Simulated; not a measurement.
The numbers below are computed, except where a source is named.
Effect of the nuclear size on neutral livermorium, [Rn] 5f14 6d10 7s2 7p4. Level of theory: Dirac Kohn-Sham, relativistic LDA (MacDonald-Vosko exchange, VWN5 correlation), spin-unpolarised, spherical densities, finite nucleus; open shells are shared between the two j in proportion to 2j + 1; Fermi nuclear charge, rms radius 6.12 fm (a radial shooting solver on a logarithmic mesh with Libxc functionals). The rms radius is varied about that value; shifts are against it.

rms radius (fm),total energy shift (eV),density at nucleus (e/bohr^3),1s1/2 shift (meV),2s1/2 shift (meV),6s1/2 shift (meV),6p1/2 shift (meV),7s1/2 shift (meV),7p1/2 shift (meV),7p3/2 shift (meV)
5.1369,-1210,5.893e+07,-419000,-93800,-522,-86.5,-80.2,-7.37,3.53
5.9083,-263,5.11e+07,-91000,-20300,-113,-18.9,-17.4,-1.61,0.770
6.1226,0,4.927e+07,0.000,0.000,0.000,0.000,0.000,0.000,0.000
6.5083,474,4.63e+07,164000,36600,204,34.1,31.2,2.91,-1.39
6.8573,902,4.389e+07,312000,69600,387,65.0,59.4,5.54,-2.64

Slopes of the eigenvalues against <r^2> in GHz/fm^2, as finite differences over the two radii next to the reference (eigenvalue slopes, not the field-shift constants of lines): 1s1/2 8270000, 2s1/2 1850000, 6s1/2 10300, 6p1/2 1720, 7s1/2 1580, 7p1/2 147, 7p3/2 -70.0.

Run times: 5 timed runs behind this took 0.22 s of wall time each, on one thread (processor not recorded).
